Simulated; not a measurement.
Reactions of CH₇Al₂N (`[CH3][AlH][NH][AlH2]`).

Computed with an electronic-structure code on PBE0-D4/def2-TZVP structures; ΔE is electronic, products minus reactants. CCSD(T)/CBS adds triple-zeta CCSD(T) − MP2 to the extrapolated MP2 energy (def2 sets, frozen cores). This one scheme is used for every species. Double bonds are as drawn, so ΔE can hold a change between cis and trans. Functionals use def2-TZVPP. Elements past krypton have def2 core potentials. For Ge, I outer-core shells are correlated without core-valence functions, which leaves a few kJ/mol of doubt a bond. Scalar relativity is left out up to krypton. Each species was taken in one conformer, which may not be the lowest.

```
                                                                                        reaction  CCSD(T)/CBS(def2) (kJ/mol)
                                 `[CH3][AlH][NH][AlH2]` + HCl → `[CH3][AlH][Cl]` + `[NH2][AlH2]`                           ?
                         `[CH3][AlH][NH][AlH2]` + `COCCO` → `CO[CH2][AlH][CH3]` + `OC[NH][AlH2]`                         157
                 `[CH3][AlH][NH][AlH2]` + `[OH][AlH][SH]` → `C[O][AlH][SH]` + `[AlH2][NH][AlH2]`                         106
`[CH3][AlH][NH][AlH2]` + `NC([SiH3])[SiH2]Cl` → `N[CH]([AlH2])[SiH3]` + `[CH3][AlH][NH][SiH2]Cl`                           ?
                     `[CH3][AlH][NH][AlH2]` + `C#COCCS` → `C#CO[CH2][AlH][CH3]` + `[AlH2][NH]CS`                         132
         `[CH3][AlH][NH][AlH2]` + `F[C@H]1C[C@@H]1F` → `C[C@@]1(F)C[C@H]1F` + `[AlH2][NH][AlH2]`                          22
          `[CH3][AlH][NH][AlH2]` + `[SiH3]N[SiH2]Cl` → `[AlH2][NH][AlH2]` + `CN([SiH3])[SiH2]Cl`                          85
                      `[CH3][AlH][NH][AlH2]` + `C/C=C/I` → `[CH3][AlH]/[CH]=C/I` + `C[NH][AlH2]`                           ?
                   `[CH3][AlH][NH][AlH2]` + `[SH][GeH3]` → `[CH3][AlH][S][GeH3]` + `[NH2][AlH2]`                         -31
                   `[CH3][AlH][NH][AlH2]` + `C[SiH2]N` → `[CH3][AlH][NH][SiH2]C` + `[NH2][AlH2]`                         -11
```

Fill in the missing values. (An estimate is asked.)

The program gave: `[CH3][AlH][NH][AlH2]` + HCl → `[CH3][AlH][Cl]` + `[NH2][AlH2]`: -72.7 kJ/mol; `[CH3][AlH][NH][AlH2]` + `NC([SiH3])[SiH2]Cl` → `N[CH]([AlH2])[SiH3]` + `[CH3][AlH][NH][SiH2]Cl`: +33.7 kJ/mol; `[CH3][AlH][NH][AlH2]` + `C/C=C/I` → `[CH3][AlH]/[CH]=C/I` + `C[NH][AlH2]`: +134.9 kJ/mol.

Largest T1 diagnostic: 0.013, for `C#CO[CH2][AlH][CH3]`.

Wall-clock times of runs on species here (2 to 15 atoms): PBE0-D4/def2-TZVPP single point (27 runs), 0.2 to 5.5 s each on 2 to 4 threads; PBE0-D4/def2-TZVP relaxation (27 runs), 0.65 s to 5.7 min each on 2 to 4 threads, plus one NVIDIA H100 GPU for 2 of the runs; CCSD(T)/def2-TZVPP single point (27 runs), 0.25 s to 17 min each on 2 to 4 threads, plus one NVIDIA H100 GPU for 2 of the runs; PBE0-D4/def2-TZVP vibrational analysis (19 runs), 1.5 s to 3.9 min each on 2 to 4 threads, plus one NVIDIA H100 GPU for one of the runs. They ran on various AMD EPYC, Arm Neoverse and Intel Xeon processors (where recorded). Some hosts and some GPUs were shared, and the program was a development build.
